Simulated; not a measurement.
Basis-set extrapolation for `[BH2][Al]([CH3])[CH2]C` (PBE0-D4/def2-TZVP geometry, frozen core). Multiplicity 1, RHF reference.

```csv
,def2-TZVPP,def2-QZVPP
HF,-386.048946,-386.062965
MP2 correlation,-0.710825,-0.755934
CCSD(T) correlation,-0.805744,not run
```

Energies in hartree. Use E(X) = E(∞) + A·exp(−7.88·√X) for Hartree–Fock and E(X) = E(∞) + B·X^(−2.97) for correlation, with X = 3 and 4, and add CCSD(T) minus MP2 of the smaller set to the MP2 limit.

Problem. What is the CCSD(T) energy at the basis-set limit?

Solution. HF limit: -386.062965 + (-0.014019) × 0.13774 = -386.06490. MP2 limit: -0.755934 + (-0.045109) × 0.74074 = -0.78935. Higher-order term: -0.805744 − (-0.710825) = -0.09492. Total: -386.94917 hartree, 248.1 kJ/mol below CCSD(T)/def2-TZVPP.

Wall times of runs on this molecule (15 atoms): PBE0-D4/def2-TZVPP single point, 3.7 s; CCSD(T)/def2-TZVPP single point, 16 min. They ran on 4 threads of Arm Neoverse V1. The hosts were shared, so the times are rough. The program was a development build.
